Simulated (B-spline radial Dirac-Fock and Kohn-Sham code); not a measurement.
How the settings move the core levels of Np⁺

ΔSCF core binding energies without Breit or QED terms, calculated with a B-spline atomic structure program. Keys: rel is the Hamiltonian (dirac, or spin-free x2c and nr, where L3 and M5 stand for the whole 2p and 3d shells), method is hf or an exchange,correlation pair (spin-unpolarised, also for the hole states), nuc the nuclear model, radius_factor scales its radius, rmax is the box in bohr, h the logarithmic mesh step, order the B-spline order, points the quadrature points per cell, c_factor scales the speed of light, and damp, ndamp, maxit and tol steer the iteration. The run stops when the commutator error falls below 10·tol·max(1, Z/10), or the numerical noise floor, and the energy has settled to about 1e-8 Ha; the virial ratio is −V/T.

Base input:

```json
{"items": [{"Z": 93, "q": 1, "cfg": [[1, 0, 2], [2, 0, 2], [2, 1, 6], [3, 0, 2], [3, 1, 6], [3, 2, 10], [4, 0, 2], [4, 1, 6], [4, 2, 10], [4, 3, 14], [5, 0, 2], [5, 1, 6], [5, 2, 10], [5, 3, 4], [6, 0, 2], [6, 1, 6], [6, 2, 1], [7, 0, 1]], "A": 237, "rrms": 5.7436, "do": "settings", "holes": ["K", "L3", "M5"],
  "settings": [{"rel": "dirac", "method": "hf", "nuc": "fermi", "radius_factor": 1.0, "rmax": 45.0, "h": 0.3, "order": 8, "points": 10, "c_factor": 1.0, "maxit": 60, "damp": 0.5, "ndamp": 3, "tol": 1e-08}]}]}
```

The ground state converged in 11 iterations, with total energy -28846.62070 Ha, virial ratio 1.81350 and highest orbital energy -10.79 eV. ΔSCF binding energies: K (1s) 119441.0 eV, L3 (2p3/2) 17682.4 eV, M5 (3d5/2) 3685.3 eV.

Changes from the base run:

```csv
changed setting,Δ total energy (Ha),Δ K (eV),Δ L3 (eV),Δ M5 (eV),iterations
rel = "nr",+2515.51909,-16091.22,-185.61,+106.35,11
"rel = "nr"; method = "pbe,pbe"; c_factor = 1.5",+2511.26879,-16068.61,-247.93,+76.44,10
tol = 0.0001,0.00000,0.00,0.00,0.00,10
rmax = 80.0,0.00000,0.00,0.00,0.00,11
"method = "pbe,pbe"",?,?,?,?,?
"method = "pbe,pbe"; order = 5; tol = 0.0001",-13.10737,+86.65,-58.06,-28.73,10
damp = 0.2,0.00000,0.00,0.00,0.00,12
```

Problem. What does the change method = "pbe,pbe" do?

Solution. The total energy moves by -13.12743 Ha and the binding energies by K +86.63 eV, L3 -58.08 eV, M5 -28.75 eV; the run takes 10 iterations.
